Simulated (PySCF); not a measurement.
An excited-state job on `O[SiH]([Se][SiH]1CC1)O`.

Method: TDDFT CAM-B3LYP/def2-SVPD, vertical, gas phase, core orbitals frozen in the response (PySCF 2.14.0, density-fitted response routines). Geometry: GFN2-xTB. A driver script takes a list of jobs; this job's settings line and coordinates (Å) are shown.

Command:
```bash
OMP_NUM_THREADS=1 python probes_run.py task.json out
```

Input:
```
{"job": {"kind": "uv", "xc": "CAM-B3LYP", "basis": "def2-SVPD", "nstates": 8, "ntriplets": 3}, "charge": 0, "multiplicity": 1}
O      1.492106    -1.032600    -1.119259
Si     2.112768    -0.423437     0.238428
O      2.264409     1.173924    -0.019307
Se     0.724898    -0.810471     2.023741
Si    -1.322314    -0.203063     1.217139
C     -1.837828    -0.589195    -0.550229
C     -1.478395     0.892206    -0.307647
H      1.404802    -0.467941    -1.883404
H      3.369657    -1.069256     0.559490
H      2.468746     1.758520     0.705021
H     -2.261118    -0.144183     2.320204
H     -1.173274    -1.137829    -1.202664
H     -2.873726    -0.783416    -0.786363
H     -0.597022     1.254716    -0.818931
H     -2.298123     1.590016    -0.398132
```

Output:
```
coarse grid: 60656 points
cycle   1  E = -3211.3499777083  dE =  6.046e-02  |g| = 9.431e-01  |ddm| = 5.262e+00
cycle   2  E = -3211.2675875286  dE =  8.239e-02  |g| = 1.179e+00  |ddm| = 2.782e+00
cycle   3  E = -3211.5267536199  dE = -2.592e-01  |g| = 7.677e-02  |ddm| = 1.382e+00
cycle   4  E = -3211.5281381591  dE = -1.385e-03  |g| = 3.047e-02  |ddm| = 1.728e-01
cycle   5  E = -3211.5283826958  dE = -2.445e-04  |g| = 9.835e-03  |ddm| = 6.315e-02
cycle   6  E = -3211.5283976537  dE = -1.496e-05  |g| = 2.221e-03  |ddm| = 1.470e-02
cycle   7  E = -3211.5283987798  dE = -1.126e-06  |g| = 1.210e-03  |ddm| = 4.306e-03
final grid: 124736 points
cycle   8  E = -3211.5284068947  dE =  4.416e-08  |g| = 1.575e-03  |ddm| = 6.005e-03
cycle   9  E = -3211.5284065549  dE =  3.398e-07  |g| = 2.107e-03  |ddm| = 3.392e-03
cycle  10  E = -3211.5284073448  dE = -7.899e-07  |g| = 7.078e-05  |ddm| = 1.887e-03
cycle  11  E = -3211.5284073460  dE = -1.125e-09  |g| = 1.954e-05  |ddm| = 1.292e-04
cycle  12  E = -3211.5284073462  dE = -2.606e-10  |g| = 8.739e-06  |ddm| = 8.877e-05
converged SCF energy = -3211.5284073462

Static polarisability (au): isotropic 109.226, principal 90.222 111.729 125.727

Singlet excitations
state   eV       nm        f      main configurations
  1   5.0619    244.9   0.00731   H->L 0.71, H->L+1 0.11
  2   5.6704    218.7   0.01331   H->L+2 0.71, H->L+5 0.09
  3   5.8696    211.2   0.07562   H->L+1 0.37, H->L+3 0.31, H->L+4 0.08
  4   5.9081    209.9   0.04038   H->L+1 0.36, H->L+3 0.34, H->L 0.12
  5   6.2609    198.0   0.00096   H->L+4 0.44, H->L+5 0.23
  6   6.4164    193.2   0.01350   H->L+5 0.32, H->L+4 0.23, H->L+3 0.13
  7   6.5481    189.3   0.00277   H-1->L 0.59, H->L+5 0.09
  8   6.8102    182.1   0.00696   H->L+6 0.48, H-1->L+2 0.16, H-1->L+5 0.08

Triplet excitations (Tamm-Dancoff, eV): 4.6620 4.9380 5.4415
```

The SCF starts on a coarse grid where the log names one; the energy can jump when the final grid takes over, and dE then counts from the start density on the new grid. H and L stand for HOMO and LUMO; the number after each pair is its weight.

Q: Which computed singlet has the largest oscillator strength, and what do all of them sum to?

A: State 3 at 5.87 eV (211 nm), f = 0.076; the 8 states sum to 0.161.

Main results: HOMO -7.60 eV, LUMO 0.64 eV; lowest singlet 5.06 eV; lowest triplet 4.66 eV (Tamm–Dancoff); mean polarisability 109.2 au.

The geometry optimisation had not met its thresholds, so the values belong to a structure short of the stationary point. Relativistic effects, spin–orbit coupling among them, are left out although an element past zinc is present.

The run took 2.1 min on Arm Neoverse N1, one thread, no GPU, on a shared host, and the process peaked at 1.1 GiB of memory.

One conformer stands for the species.
Labels such as C1 count atoms from 1, the log's own numbers from 0.
